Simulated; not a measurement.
One start relaxed at several levels (unnamed code in def2-TZVP; correlated levels with the program's default frozen cores; PBE restricted, r2SCAN restricted, B3LYP (VWN5) restricted, PBE0 restricted, CCSD(T) restricted): [BrSi]+, multiplicity 1.

```xyz
2

Si     0.0380    -0.0537    -1.0687
Br    -0.0380     0.0537     1.0687
```
Charge +1, spin multiplicity 1.

CCSD(T) started from a stationary point reached with PBE0/def2-TZVP. Bonds are judged by distance (1.2 times the sum of covalent radii, 1.32 for bridging hydrogen, 1.5 where pieces are held stiffly; atoms across a flat four-ring of two O, N, S or halogen bridges, and doubly bridged s-block atoms, are not joined).

```json
[
 {"level": "PBE", "first stationary point": "minimum", "lowering from it (kcal/mol)": "0.0", "final structure": "same bonds", "point group": "C∞v", "Br–Si bonds (Å)": "2.131", "lowest mode (cm⁻¹)": "506", "rough cost (core-s, shared machine)": "10"},
 {"level": "r2SCAN", "first stationary point": "minimum", "lowering from it (kcal/mol)": "0.0", "final structure": "same bonds", "point group": "C∞v", "Br–Si bonds (Å)": "2.114", "lowest mode (cm⁻¹)": "523", "rough cost (core-s, shared machine)": "20"},
 {"level": "B3LYP (VWN5)", "first stationary point": "minimum", "lowering from it (kcal/mol)": "0.0", "final structure": "same bonds", "point group": "C∞v", "Br–Si bonds (Å)": "2.123", "lowest mode (cm⁻¹)": "514", "rough cost (core-s, shared machine)": "10"},
 {"level": "PBE0", "first stationary point": "minimum", "lowering from it (kcal/mol)": "0.0", "final structure": "same bonds", "point group": "C∞v", "Br–Si bonds (Å)": "2.109", "lowest mode (cm⁻¹)": "532", "rough cost (core-s, shared machine)": "10"},
 {"level": "CCSD(T)", "first stationary point": "minimum", "lowering from it (kcal/mol)": "0.0", "final structure": "same bonds", "point group": "C∞v", "Br–Si bonds (Å)": "?", "lowest mode (cm⁻¹)": "?", "rough cost (core-s, shared machine)": "100 (from a pre-relaxed start)"}
]
```

### Question
Estimate the withheld CCSD(T) entries.

### Answer

- CCSD(T), Br–Si bonds (Å): 2.112
- CCSD(T), lowest mode (cm⁻¹): 534

No other multiplicity that converged ends lower.
